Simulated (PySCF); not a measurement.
# What settings do to a single point of Ra(OCH3)2

The sound run of Ra(OCH3)2 (singlet) uses PySCF 2.14.0, RKS PBE0, Ra CRENBL with ECP78, O def2-SVP, C def2-SVP, H def2-SVP; non-relativistic Hamiltonian with scalar-relativistic core potentials where named; density fitting; no spin-orbit coupling, grid (50, 194), threshold 1e-8 Eh and 55 cycles, at the relaxed geometry:

```xyz
11

Ra   -0.1944    1.8776    0.0000
O    -0.0340    0.5769    1.9599
C     0.0502   -0.4159    2.8981
H    -0.9448   -0.8020    3.2228
H     0.6161   -1.3112    2.5503
H     0.5571   -0.0883    3.8356
O    -0.0340    0.5769   -1.9599
C     0.0502   -0.4159   -2.8981
H    -0.9448   -0.8020   -3.2228
H     0.5571   -0.0883   -3.8356
H     0.6161   -1.3112   -2.5503
```

There Ra1 has a Mulliken charge of 1.19 e and the dipole about the centre of mass is 6.27 D. Each run below changes one thing and starts from free metal ions and neutral atoms unless it says otherwise; with 55 cycles, smearing, a level shift and second-order steps follow where DIIS fails, and their cycles count. Energy shifts count from the sound run.

```
                                          change    outcome  cycles  energy shift (eV)  largest force component (eV/Å)  charge on Ra1 (e)  dipole about the centre of mass (D)
charge changed by +4, spin kept, limit 69 cycles  converged      17                  –                            8.18               1.88                                18.63
                          all coordinates × 1.05  converged      11               0.64                            1.55               1.19                                 7.01
```

(1) One further run converged with energy shift (eV) -0.0912, largest force component (eV/Å) 0.29, charge on Ra1 (e) 1.19, dipole about the centre of mass (D) 6.27. Which change was it?
A. threshold 1e-05
B. grid (30, 86)
C. H9 put 0.8 Å from Ra1, limit 83 cycles

(2) And the other changes listed?

Unsound on purpose, so not properties of the compound: charge changed by +4, spin kept, limit 69 cycles; H9 put 0.8 Å from Ra1, limit 83 cycles.

Forces carry noise of the integration grid, about 0.01 to 0.03 eV/Å.

No frequency check is given that shows the relaxed geometry to be a minimum, and it was reached by following one of several unstable modes of a saddle point.

Answers

(1) B.

(2) 
```json
{"change": "threshold 1e-05", "outcome": "converged", "cycles": "7", "energy shift (eV)": "0.0000", "largest force component (eV/Å)": "0.01", "charge on Ra1 (e)": "1.19", "dipole about the centre of mass (D)": "6.27"}
{"change": "H9 put 0.8 Å from Ra1, limit 83 cycles", "outcome": "converged", "cycles": "15", "energy shift (eV)": "51.95", "largest force component (eV/Å)": "135.87", "charge on Ra1 (e)": "2.14", "dipole about the centre of mass (D)": "5.14"}
```

Time and hardware: 7 timed runs behind this (inputs of 11 atoms) took 3.6 s to 2.2 min of wall time each (median 5.6 s), on 2 threads of Arm Neoverse V2. The hosts were shared, so the times are rough.
